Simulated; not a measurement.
Gas-phase electronic energies from the program, PBE0-D4/def2-TZVP geometries. CCSD(T)/CBS adds triple-zeta CCSD(T) − MP2 to the extrapolated MP2 energy (def2 sets, frozen cores). Functionals use def2-TZVPP. B3LYP here is the variant with VWN-RPA as its local correlation; programs differ in this. Elements past krypton have def2 core potentials. For Sn outer-core shells are correlated without core-valence functions, which leaves a few kJ/mol of doubt a bond. One conformer a species, not always the lowest.

`C=N[SiH](N)[SiH3]` + `[NH2][SnH]([OH])[F]` → `[NH2][SnH]([F])[O][SiH3]` + `C=N[SiH2]N`  (cleavage of the Si–Si bond)

```json
{"species": "`C=N[SiH](N)[SiH3]`", "B3LYP-D4 energy (Eh)": "-731.57436"}
{"species": "`[NH2][SnH]([OH])[F]`", "B3LYP-D4 energy (Eh)": "-446.77295"}
{"species": "`[NH2][SnH]([F])[O][SiH3]`", "B3LYP-D4 energy (Eh)": "-737.54279"}
{"species": "`C=N[SiH2]N`", "B3LYP-D4 energy (Eh)": "-440.84371"}
```

(1) Work out ΔE.

Largest T1 diagnostic among the species: 0.014.

## Answers

(1) ΔE = (-737.54279) + (-440.84371) − (-731.57436) − (-446.77295) = -0.03919 Eh = -102.9 kJ/mol. CCSD(T)/CBS gives -108.0 kJ/mol.

From PBE to PBE0 (25 % exact exchange), in def2-TZVPP and without D4, ΔE moves by −10.3 kJ/mol. In def2-TZVPP, CCSD(T) changes the Hartree–Fock value by +28.0 kJ/mol (the triples alone add +3.8 kJ/mol) and MP2 changes it by +21.5 kJ/mol.

Wall-clock times of runs on species here (8 to 13 atoms): PBE0-D4/def2-TZVPP single point (4 runs), 2.3 to 5.5 s each on 2 to 4 threads; PBE0-D4/def2-TZVP vibrational analysis (2 runs), 2 to 2.3 min each on 2 threads. They ran on various AMD EPYC, Arm Neoverse and Intel Xeon processors. The hosts were shared with other jobs. The program was a development build.
